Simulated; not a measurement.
Molecule: COSi, charge 0, multiplicity 3. 
Structure (B3LYP-D3(BJ)/def2-TZVP minimum search):
```xyz
3

Si     0.0000     0.0000    -1.2357
C      0.0000     0.0000     0.5744
O      0.0000     0.0000     1.7317
```
Charge 0, spin multiplicity 3.

Basis-set convergence of Hartree-Fock and CCSD correlation energies (hartree) with the program. Conventions: valence correlation only, UHF/UKS for unpaired electrons, spin-orbit terms neglected. No relativistic terms.

| basis | functions | E(HF) | E(corr, CCSD) |
|---|---|---|---|
| cc-pV(D+d)Z | 51 | -401.61795 | -0.37521 |
| cc-pV(T+d)Z | 99 | -401.65890 | -0.45344 |
| cc-pV(Q+d)Z | 174 | … | … |

Q: Complete the blanks.

A: 
- cc-pV(Q+d)Z, E(HF): -401.66957
- cc-pV(Q+d)Z, E(corr, CCSD): -0.48005
